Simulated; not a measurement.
Results of a calculation; reference values are marked as such.
The radon ion Rn47+, 39 electrons, occupied as [Kr] 4d2 5d1 (not the ground configuration).

Level of theory: Dirac Kohn-Sham, exchange-only PBE, spin-unpolarised, spherical densities, finite nucleus; open shells fill j = l - 1/2 first; Fermi nuclear charge, rms radius 5.6915 fm (a radial shooting solver on a logarithmic mesh with Libxc functionals).

Energy parts (hartree):
total: -22043.8757
kinetic: 26405.2112
electron-nucleus: -52661.3971
Hartree: 4537.4782
exchange: -325.1681

Orbitals (lengths in bohr, moments of r in powers of bohr; <r^-3> diverges for s and p1/2):
orbital  occ.  eigenvalue (hartree)  <r^-3>  <1/r>      <r^2>  small-component weight
1s1/2       2             -3701.737       -  109.2  0.0003155                1.09e-01
2s1/2       2             -744.7739       -  27.25   0.004692                2.54e-02
2p1/2       2             -720.3324       -  27.21   0.003274                2.55e-02
2p3/2       4             -619.1702   27740  21.10   0.004443                2.21e-02
3s1/2       2             -245.5496       -  10.10    0.02968                8.82e-03
3p1/2       2             -234.6536       -  10.01    0.02677                8.76e-03
3p3/2       4             -211.1249    6902  8.410    0.03257                7.81e-03
3d3/2       4             -193.7203    1218  8.292    0.02452                7.66e-03
3d5/2       6             -188.7522   974.0  7.949    0.02606                7.41e-03
4s1/2       2             -112.6915       -  4.781     0.1193                3.81e-03
4p1/2       2             -107.8798       -  4.704     0.1169                3.73e-03
4p3/2       4             -100.2721    2304  4.156     0.1348                3.43e-03
4d3/2       2             -92.74978   402.0  4.037     0.1263                3.27e-03
4d5/2       0             -91.15248   317.7  3.919     0.1313                3.20e-03
5d3/2       1             -55.01263   178.7  2.370     0.3938                1.78e-03
5d5/2       0             -54.30684   140.9  2.318     0.4050                1.75e-03

The highest occupied level is 5d3/2 at -1497.0 eV. The configuration is held as typed, so some empty levels lie below it. The density falls to 0.001 e/bohr^3 at r = 1.20 bohr. Summed over all electrons, <r^2> = 2.190 bohr^2, which gives a Langevin (diamagnetic) susceptibility term of -1.73 x 10^-6 cm^3/mol. The electron density at the nucleus is 3.763e+06 e/bohr^3.

The run behind this took 0.1 s of wall time on one thread (processor not recorded).
